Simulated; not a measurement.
Molecule: C₂HClF₃, charge 0, multiplicity 2. It need not be the lowest isomer of its formula. 
Coordinates optimised at B3LYP-D3(BJ)/def2-TZVP:
```xyz
7

C     -0.7386    -0.3504    -0.4490
C      0.7112    -0.2614    -0.1418
F      1.2192     0.9650    -0.3855
F      1.3852    -1.1440    -0.9025
F      0.9865    -0.5386     1.1506
Cl    -1.8261     0.6583     0.3499
H     -1.1092    -1.0622    -1.1675
```
Charge 0, spin multiplicity 2.

Computed values are from the program. Valence correlation only, unless marked. UHF or UKS for open shells. No spin-orbit coupling. Non-relativistic. CBS marks a two-point X^-3 extrapolation of the correlation energy; Hartree-Fock from the larger set. The bracket is a focal-point correction in the basis named.

```json
{
  "atomisation energy De": "625.4 kcal/mol at RI-MP2/CBS(cc-pV(T+d)Z,cc-pV(Q+d)Z)+[CCSD(T)-MP2]/cc-pV(T+d)Z",
  "total_energy": "-835.7833 Eh at RI-MP2/CBS(cc-pV(T+d)Z,cc-pV(Q+d)Z)+[CCSD(T)-MP2]/cc-pV(T+d)Z",
  "dipole_moment": "1.87 D at CCSD(T)/aug-cc-pV(D+d)Z",
  "T1 diagnostic": "0.014 at CCSD/cc-pV(T+d)Z"
}
```
